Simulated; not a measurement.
Species: Sb3+. Configuration: [Kr] 4d10 5s2.

Method: Dirac Kohn-Sham, PBE, spin-unpolarised, spherical densities, finite nucleus; Fermi nuclear charge, rms radius 4.6802 fm; computed with a radial shooting solver on a logarithmic mesh with Libxc functionals.

Energy parts (eV):
total: -176371.203
kinetic: 186106.198
electron-nucleus: -426858.702
Hartree: 69001.798
exchange-correlation: -4620.497

Orbitals (lengths in bohr, moments of r in powers of bohr; r(max) is where P^2 peaks):
orbital	occ.	eigenvalue (eV)	r(max)
1s1/2	2	-30313.03	0.01835
2s1/2	2	-4636.571	0.1038
2p1/2	2	-4339.722	0.07983
2p3/2	4	-4087.899	0.08444
3s1/2	2	-932.8914	0.3001
3p1/2	2	-811.5292	0.2865
3p3/2	4	-765.0595	0.2969
3d3/2	4	-550.7507	0.2426
3d5/2	6	-541.0932	0.2455
4s1/2	2	-178.1777	0.7230
4p1/2	2	-137.1230	0.7460
4p3/2	4	-128.5241	0.7704
4d3/2	4	-63.5092	0.8410
4d5/2	6	-62.2505	0.8501
5s1/2	2	-38.8950	1.810
5p1/2	0	-29.5640	2.046
5p3/2	0	-28.5428	2.114
5d3/2	0	-16.5373	2.928
5d5/2	0	-16.4246	2.954

The highest occupied level is 5s1/2 at -38.895 eV. The electron density at the nucleus is 2.09e+05 e/bohr^3. Summed over all electrons, <r^2> = 30.01 bohr^2, which gives a Langevin (diamagnetic) susceptibility term of -23.8 x 10^-6 cm^3/mol.

The calculation behind this took 0.18 s of wall time on one thread (processor not recorded).
